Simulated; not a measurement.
A made-up structure of CH$_{5}$BOSi, closed shell:

```json
{"atom": "C1", "x (Å)": "-0.2149", "y (Å)": "0.5393", "z (Å)": "-1.2561"}
{"atom": "B2", "x (Å)": "-0.4623", "y (Å)": "-0.4363", "z (Å)": "-0.0798"}
{"atom": "Si3", "x (Å)": "0.5129", "y (Å)": "-0.3317", "z (Å)": "1.6808"}
{"atom": "O4", "x (Å)": "0.0831", "y (Å)": "0.6343", "z (Å)": "2.7790"}
{"atom": "H5", "x (Å)": "0.5184", "y (Å)": "0.0040", "z (Å)": "-1.8866"}
{"atom": "H6", "x (Å)": "0.2733", "y (Å)": "-1.3085", "z (Å)": "0.0641"}
{"atom": "H7", "x (Å)": "-1.0875", "y (Å)": "0.6925", "z (Å)": "-1.8945"}
{"atom": "H8", "x (Å)": "-1.2561", "y (Å)": "-1.3272", "z (Å)": "-0.2069"}
{"atom": "H9", "x (Å)": "1.6664", "y (Å)": "-1.2719", "z (Å)": "1.8652"}
```

It is relaxed with PBE-D4/def2-SVP and then PBE0-D4/def2-TZVP. Atoms count as bonded within 1.22 times the sum of their covalent radii (H–H: 0.88 Å). The end point is not checked to be a true minimum.

(1) Does its bonding change? (A judgement: the text doesn't fix the answer.)

## Answers

(1) Computed: Yes. Formed: C1–Si3; broken: B2–Si3.

Where it ends: The first stage lowers the energy by 3.83 eV in 20 steps. It ends as CH₅BOSi ([BH2][CH2][SiH][O]):
```
9
angstrom
C -0.0546 0.0713 -0.4988
B -0.7140 -1.3240 -0.5059
Si 0.6492 0.3508 1.2013
O -0.0090 1.1459 2.3115
H 0.8479 0.0991 -1.1242
H -0.0329 -2.3076 -0.5531
H -0.7269 0.9060 -0.7046
H -1.8982 -1.4373 -0.4063
H 1.9719 -0.3097 1.3452
```

Labels in which every atom is bracketed show which atoms are joined, not bond orders.

For scale, one of the runs: PBE0-D4/def2-TZVP relaxation, 160 basis functions, launched by `dft run in.yaml --threads 2 --pin off --events-out ev --progress --plain --max-ram 4352MiB`. Hardware: 2 CPU threads of an Arm Neoverse V2, shared host. Wall time about 27 s.
